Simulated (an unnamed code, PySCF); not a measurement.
Gas-phase reaction R1 → P1, each structure at its B3LYP-D3(BJ)/def2-TZVP stationary point, reached from a drawn start; harmonic modes at that level show minima.
R1, C6H6 (SMILES c1ccccc1) (charge 0, multiplicity 1):
```xyz
12

C     -0.795     1.140     0.033
C     -1.384    -0.116    -0.058
C     -0.590    -1.256    -0.091
C      0.795    -1.140    -0.033
C      1.384     0.116     0.058
C      0.590     1.256     0.091
H     -1.414     2.028     0.059
H     -2.462    -0.206    -0.103
H     -1.049    -2.234    -0.162
H      1.414    -2.028    -0.059
H      2.462     0.206     0.103
H      1.049     2.234     0.162
```
P1, C6H6 (SMILES C12C3C1C1C2C31) (charge 0, multiplicity 1):
```xyz
12

C      0.46094    -0.97472    -0.45872
C      1.12674     0.18124     0.26587
C      0.36867     0.43054    -1.02553
C     -0.93556     0.67252    -0.21328
C     -0.17749     0.42321     1.07813
C     -0.84329    -0.73274     0.35353
H      0.90202    -1.86120    -0.88876
H      2.17027     0.34078     0.49153
H      0.72624     0.81568    -1.96848
H     -1.80611     1.28552    -0.39135
H     -0.36208     0.81063     2.06867
H     -1.63034    -1.39136     0.68838
```

```csv
level,reaction energy (kcal/mol),"minus MP2/CBS(cc-pVTZ, cc-pVQZ) + ΔCCSD(T)/cc-pVTZ"
HF/cc-pVQZ,127.73,12.68
PBE-D3(BJ)/def2-TZVPP,111.82,-3.23
revPBE-D3(BJ)/def2-TZVPP,113.80,-1.25
r2SCAN-D4/def2-TZVPP,119.24,4.20
B97M-V/def2-TZVPP,115.18,0.13
B3LYP-D3(BJ)/def2-TZVPP,126.90,11.85
PBE0-D3(BJ)/def2-TZVPP,110.21,-4.83
BHLYP-D4/def2-TZVPP,125.82,10.78
CAM-B3LYP-D4/def2-TZVPP,120.21,5.16
SCS-MP2/cc-pVDZ,114.62,-0.43
CCSD/cc-pVDZ,114.49,-0.55
CCSD(T)/cc-pVDZ,115.83,0.78
CCSD(T)/cc-pVTZ,115.53,0.48
"MP2/CBS(cc-pVTZ, cc-pVQZ) + ΔCCSD(T)/cc-pVTZ",115.05,0.00
```

 The comparison column counts from a level with limits of its own.

P less R. No zero-point or thermal terms.

Correlated levels freeze the cores. CBS(a, b) extrapolates the correlation energy as X⁻³ and adds the Hartree–Fock energy of set b.

Codes used: unnamed code (Gaussian orbitals); PySCF for the D3/D4 terms. No computed number here is a measurement.

The unnamed code is a first-principles code.
